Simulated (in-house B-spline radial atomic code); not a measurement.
Response and correlation along the 22-electron series, closed shell [Ar] (3d3/2)4; the second-order energy is extrapolated in partial waves. Computed with an all-electron radial atomic-structure program (B-spline basis): relativistic RPA and second-order many-body perturbation theory on Dirac-Hartree-Fock.

Closed in jj coupling only.

For ions that NIST doesn't list, the configuration is carried over from the isoelectronic series.

```
  ion    Z  dipole polarisability (bohr³)  quadrupole polarisability (bohr⁵)  ratio of RPA to uncoupled dipole  second order correlation energy (Eh)  C6 of two such ions (Eh bohr⁶)
Rg89+  111                     0.00050495                         4.5413e-06                            1.0055                               -1.4669                      1.3299e-05
Cn90+  112                     0.00048311                         4.2188e-06                            1.0052                               -1.4746                      1.2484e-05
Fl92+  114                              ?                                  ?                                 ?                                     ?                               ?
Mc93+  115                     0.00042393                         3.3962e-06                            1.0043                               -1.5006                      1.0371e-05
Lv94+  116                     0.00040613                         3.1637e-06                             1.004                               -1.5102                      9.7633e-06
Ts95+  117                              ?                                  ?                                 ?                                     ?                               ?
Og96+  118                     0.00037314                          2.751e-06                            1.0033                               -1.5318                      8.6715e-06
```

Task: Fill in the row of Fl92+.

Result: dipole polarisability (bohr³): 0.00044265; quadrupole polarisability (bohr⁵): 3.6484e-06; ratio of RPA to uncoupled dipole: 1.0046; second order correlation energy (Eh): -1.4913; C6 of two such ions (Eh bohr⁶): 1.1025e-05.

Task: Fill in the row of Ts95+.

Result: dipole polarisability (bohr³): 0.00038922; quadrupole polarisability (bohr⁵): 2.9492e-06; ratio of RPA to uncoupled dipole: 1.0036; second order correlation energy (Eh): -1.5205; C6 of two such ions (Eh bohr⁶): 9.1978e-06.

Task: How fast does the dipole polarisability fall along the series?

Result: From 0.000505 to 0.0003731 bohr³; a fit of its logarithm against log Z from Z = 111 to 118 has slope -4.95.

Cost: 7 timed runs behind this took 1.4 to 3.2 s of wall time each (median 2.4 s), on one thread (processor not recorded).
